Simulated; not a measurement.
Results of a calculation; reference values are marked as such.
All-electron atom: Cs III in [Kr] 4d10 5s2 5p5 (the NIST ground configuration).

Code: a radial shooting solver on a logarithmic mesh with Libxc functionals. Model: scalar-relativistic Kohn-Sham, PBE, spin-unpolarised, spherical densities, point nucleus.

Energy parts (eV):
total: -211865.66
kinetic: 223233.84
electron-nucleus: -511823.25
Hartree: 81934.70
exchange-correlation: -5210.94

Orbitals (lengths in bohr, moments of r in powers of bohr; r(max) is where P^2 peaks; r(90%) holds 90 % of the orbital's charge):
\begin{tabular}{lrrrr}
orbital & occ. & eigenvalue (eV) & r(90%) & r(max) \\ \hline
1s & 2 & -35817.43 & 0.0470 & 0.01678 \\
2s & 2 & -5632.779 & 0.173 & 0.09488 \\
2p & 6 & -5054.473 & 0.160 & 0.07619 \\
3s & 2 & -1184.571 & 0.439 & 0.2725 \\
3p & 6 & -998.4911 & 0.445 & 0.2666 \\
3d & 10 & -725.4526 & 0.429 & 0.2204 \\
4s & 2 & -237.2843 & 0.999 & 0.6425 \\
4p & 6 & -177.7869 & 1.08 & 0.6729 \\
4d & 10 & -91.1746 & 1.26 & 0.7205 \\
5s & 2 & -42.6250 & 2.45 & 1.532 \\
5p & 5 & -28.7703 & 2.89 & 1.746 \\
\end{tabular}

The highest occupied level is 5p at -28.770 eV. The density falls to 0.001 e/bohr^3 at r = 3.81 bohr. Summed over all electrons, <r^2> = 43.57 bohr^2, which gives a Langevin (diamagnetic) susceptibility term of -34.5 x 10^-6 cm^3/mol.

Cost: the run behind this took 0.16 s (wall time) on one thread of Arm Neoverse N1. The host was shared with other jobs, which can slow a run.
